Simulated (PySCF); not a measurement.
PBE against PBE0 for molecules with a metal or metalloid centre: HOMO–LUMO gap of the Kohn–Sham levels.

Values in eV, from PySCF. Where two bases are given, the first is that of PBE. PBE0 is a level with its own limits.

```csv
system,basis,PBE,PBE0,PBE − PBE0
Si(Cl)(I)(OH)2 singlet,def2-TZVP,5.22,7.31,-2.09
Be(iPr)(SeH) singlet,def2-TZVP,4.58,6.51,-1.93
Al(H)(OH)2(HOMe) singlet,def2-TZVP,6.06,8.43,-2.36
CB(C)C[CH2][Al]([OH])[OH] singlet,def2-SVP,4.54,6.83,-2.29
Ga(Me)2(OAc) singlet,def2-TZVP,5.70,8.00,-2.30
B(H)2(Me)(OH2) singlet,def2-TZVP,5.16,7.47,-2.31
Ge(F)2(SH)2 singlet,def2-TZVP,4.80,7.11,-2.31
Al(H)(F)(Cl) singlet,def2-TZVP,6.11,8.29,-2.18
In(F)2(Et) singlet,def2-TZVP,4.69,6.88,-2.19
Ge(H)(Et)(NH2)2 singlet,def2-TZVP,5.57,7.77,-2.20
Sn(H)(NH2)2(NMe2) singlet,def2-SVP,3.88,6.18,-2.30
Cd(NH2)(GeH3) singlet,def2-TZVP,3.83,5.77,-1.93
Ga(Cl)(Br)(Et) singlet,def2-TZVP,4.93,6.94,-2.01
In(H)2(I) singlet,def2-TZVP,3.38,5.18,-1.79
Ge(Br)(OH)2(NH2) singlet,def2-TZVP,5.15,7.57,-2.42
Ga(H)(NH2)(NMe2) singlet,def2-TZVP,4.09,6.09,-2.00
Ga(Me)(Vi)(NMe2) singlet,def2-SVP,3.29,5.32,-2.03
Sn(Vi)2(OH)(NH2) singlet,def2-TZVP,4.18,6.51,-2.33
Si(F)2(OH)(SeH) singlet,def2-TZVP,5.41,7.53,-2.11
Al(H)(Vi)(OMe) singlet,def2-TZVP,4.42,6.73,-2.31
Zn(Cl)(OSiH3) singlet,def2-TZVP,4.53,6.88,-2.36
[OH][Al]([OH])[S][Si](O)(O)O singlet,def2-TZVP,5.06,7.23,-2.17
N[SiH2]c1cc[c]([GeH3])cc1 singlet,def2-SVP,4.29,6.59,-2.30
B(Cl)(F)(nBu) singlet,def2-TZVP,6.07,8.50,-2.44
```

The mean difference from PBE0 is -2.19 eV (median -2.24) and the mean absolute one 2.19 eV (median 2.24); PBE lies above in 0 and below in 24 of 24 cases. It is closest for In(H)2(I) singlet (-1.79), Cd(NH2)(GeH3) singlet (-1.93), Be(iPr)(SeH) singlet (-1.93) and furthest off for B(Cl)(F)(nBu) singlet (-2.44), Ge(Br)(OH)2(NH2) singlet (-2.42), Al(H)(OH)2(HOMe) singlet (-2.36).
